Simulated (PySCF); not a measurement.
Compound: MoCp(NO)2Me, C6H8MoN2O2 (singlet state).
Bonds: Mo1–C2, Mo1–C3, Mo1–C4, Mo1–C5, Mo1–C6, Mo1–N12, Mo1–N14, Mo1–C16, C2–C3, C2–C6, C3–C4, C4–C5, C5–C6, N12–O13, N14–O15. Hydrogens: H7 on C2; H8 on C3; H9 on C4; H10 on C5; H11 on C6; H17, H18, H19 on C16.

Computed by this run: PySCF, PBE0-D3(BJ)/def2-SVP geometry optimisation, gas phase, def2 core potentials past Kr; density fitting, grid level 1; the optimiser is geomeTRIC in internal coordinates, started from a GFN2-xTB structure with every atom displaced at random (about 0.03 Å).

Step 4: E = -15256.4495 eV
```
atom  x, y, z in Å  |  force x, y, z in eV/Å
Mo1     0.2230    0.3123   -0.5639   -0.174  -0.140   0.003
C2      0.2258    1.3309    1.5640   -0.002   0.060   0.013
C3      1.2799    0.3816    1.5631   -0.098  -0.074  -0.096
C4      0.7047   -0.9200    1.4410    0.074   0.345   0.088
C5     -0.7063   -0.7553    1.3884   -0.014  -0.144  -0.053
C6     -1.0099    0.6258    1.4559    0.129  -0.053   0.097
H7      0.3366    2.4116    1.6437    0.013  -0.001  -0.001
H8      2.3414    0.6133    1.6347    0.026  -0.020   0.006
H9      1.2576   -1.8585    1.4279   -0.072  -0.020  -0.045
H10    -1.4297   -1.5628    1.2952   -0.017   0.005  -0.011
H11    -2.0024    1.0752    1.4492   -0.001  -0.040  -0.019
N12     1.6426    0.2378   -1.6776    0.166   0.044  -0.125
O13     2.5873    0.2435   -2.3592   -0.046  -0.043   0.104
N14    -0.5619    1.5937   -1.5613   -0.042   0.138  -0.015
O15    -1.0776    2.4884   -2.1005    0.062  -0.097   0.049
C16    -0.8308   -1.3425   -1.5004    0.027   0.138   0.054
H17    -0.3883   -2.3063   -1.2056    0.001  -0.028   0.000
H18    -0.7600   -1.2396   -2.5912   -0.010  -0.041  -0.031
H19    -1.8947   -1.3354   -1.2185   -0.023  -0.029  -0.018
```

Step 5: E = -15256.4566 eV
```
atom  x, y, z in Å  |  force x, y, z in eV/Å
Mo1     0.2173    0.3127   -0.5657   -0.105  -0.108   0.005
C2      0.2259    1.3331    1.5619   -0.093   0.082   0.006
C3      1.2780    0.3858    1.5544    0.104   0.017  -0.050
C4      0.7076   -0.9118    1.4380   -0.007   0.066   0.018
C5     -0.7049   -0.7586    1.3882    0.069  -0.041  -0.038
C6     -1.0068    0.6216    1.4637   -0.002   0.023   0.018
H7      0.3357    2.4144    1.6361    0.000  -0.008   0.012
H8      2.3403    0.6157    1.6188    0.029  -0.008   0.010
H9      1.2613   -1.8478    1.4118   -0.022  -0.063  -0.022
H10    -1.4269   -1.5663    1.2883   -0.012  -0.004   0.013
H11    -2.0005    1.0680    1.4544   -0.008  -0.026  -0.005
N12     1.6492    0.2357   -1.6684   -0.007   0.012   0.012
O13     2.6094    0.2292   -2.3260    0.030  -0.019   0.027
N14    -0.5670    1.5972   -1.5583    0.033   0.049   0.004
O15    -1.0797    2.4945   -2.0931   -0.008   0.012  -0.010
C16    -0.8369   -1.3395   -1.5004    0.006   0.056   0.006
H17    -0.3933   -2.3029   -1.2039   -0.001  -0.019   0.004
H18    -0.7692   -1.2475   -2.5931    0.004  -0.014  -0.009
H19    -1.9024   -1.3400   -1.2222   -0.010  -0.008  -0.002
```

**Question.** Estimate the geometry and energy of step 6. (The exact step hangs on the optimiser's Hessian estimate; all steps are aligned on step 5, rigid shifts and turns removed.)

**Answer.** E = -15256.4603 eV, largest force 0.142 eV/Å
```
atom  x, y, z in Å  |  force x, y, z in eV/Å
Mo1     0.2106    0.3122   -0.5671   -0.093  -0.002  -0.031
C2      0.2238    1.3355    1.5599   -0.068   0.054  -0.006
C3      1.2810    0.3919    1.5441    0.119   0.076  -0.016
C4      0.7138   -0.9053    1.4328   -0.043  -0.099  -0.026
C5     -0.6998   -0.7602    1.3876    0.073   0.003  -0.017
C6     -1.0068    0.6187    1.4692    0.009   0.021  -0.023
H7      0.3309    2.4169    1.6324   -0.006   0.003   0.015
H8      2.3450    0.6216    1.6020   -0.022   0.003   0.009
H9      1.2651   -1.8429    1.3959   -0.001  -0.034  -0.004
H10    -1.4199   -1.5694    1.2868   -0.001  -0.010   0.022
H11    -2.0033    1.0588    1.4599   -0.003  -0.011   0.007
N12     1.6541    0.2319   -1.6559   -0.088  -0.025   0.082
O13     2.6310    0.2137   -2.2872    0.066   0.002  -0.018
N14    -0.5712    1.6025   -1.5578    0.081  -0.030   0.026
O15    -1.0803    2.5027   -2.0902   -0.026   0.046  -0.021
C16    -0.8448   -1.3373   -1.5016   -0.008  -0.019  -0.018
H17    -0.4021   -2.3018   -1.2041   -0.006   0.001   0.005
H18    -0.7782   -1.2535   -2.5957    0.013   0.009   0.007
H19    -1.9116   -1.3426   -1.2264    0.003   0.010   0.006
```

The energy changes by -0.0037 eV. The first-order estimate −F·Δx gives -0.0053 eV and the mean of the old and new forces, exact on a quadratic surface, -0.0037 eV. The step makes an angle of 73° with the force vector and moves no atom by more than 0.047 Å.

The cost below is that of the whole optimisation. Time: 11 min of wall time; peak memory 1.1 GiB. Hardware: one thread of an Arm Neoverse V2, no GPU, shared host with 96 logical CPUs at a one-minute load of 59.
